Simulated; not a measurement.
Reactions of C2H3BClF, SMILES `BC=C(F)Cl`.

Computed with an electronic-structure code on PBE0-D4/def2-TZVP structures; ΔE is electronic, products minus reactants. CBS: MP2 limit from def2 TZ/QZ plus the TZ coupled-cluster correction, frozen cores. This one scheme is used for every species, atoms too. Double bonds are as drawn, so ΔE can hold a change between cis and trans. Functionals use def2-TZVPP. Open shells (•) are unrestricted, without spin–orbit coupling. Spin–orbit coupling would lower the free atoms: a little for B, C, Cl, F. Each species was taken in one conformer, which may not be the lowest.

| reaction | CCSD/CBS(def2) (eV) | MP2/CBS(def2) (eV) | ωB97X-V (eV) | r2SCAN-D4 (eV) | CCSD(T)/CBS(def2) (eV) |
| --- | --- | --- | --- | --- | --- |
| `B/C=C(\F)Cl` + `C=C` → `B/C=C(\Cl)C=C` + H–F | -0.70 | -0.90 | -0.50 | -0.56 | -0.75 |
| `B/C=C(\F)Cl` → `F[C@H]1B[C@@H]1Cl` | 1.16 | 1.19 | 1.09 | 1.24 | 1.20 |
| `B/C=C(\F)Cl` + `CC(O)F` → `BOC(C)F` + `C=C(F)Cl` | -1.04 | -0.99 | -1.01 | -0.93 | -1.03 |
| `B/C=C(\F)Cl` + H₂O → `B/C=C(/O)F` + HCl | -0.34 | -0.26 | -0.43 | -0.42 | -0.31 |
| `B/C=C(\F)Cl` + `C[SiH3]` → `BC[SiH3]` + `C=C(F)Cl` | 0.18 | 0.22 | 0.21 | 0.27 | 0.19 |
| `B/C=C(\F)Cl` → B• + 2 C• + Cl• + F• + 3 H• | 30.89 | 32.55 | 31.77 | 32.13 | 31.52 |

Largest T1 diagnostic: 0.014, for B•.

Wall times of runs on species here (2 to 12 atoms): PBE0-D4/def2-TZVPP single point (13 runs), 0.15 to 11 s each; PBE0-D4/def2-TZVP vibrational analysis (12 runs), 0.8 s to 5.3 min each. They ran on 2 to 4 threads of various AMD EPYC, Arm Neoverse and Intel Xeon processors (where recorded). Some hosts were shared, so the times are rough. The program was a development build.
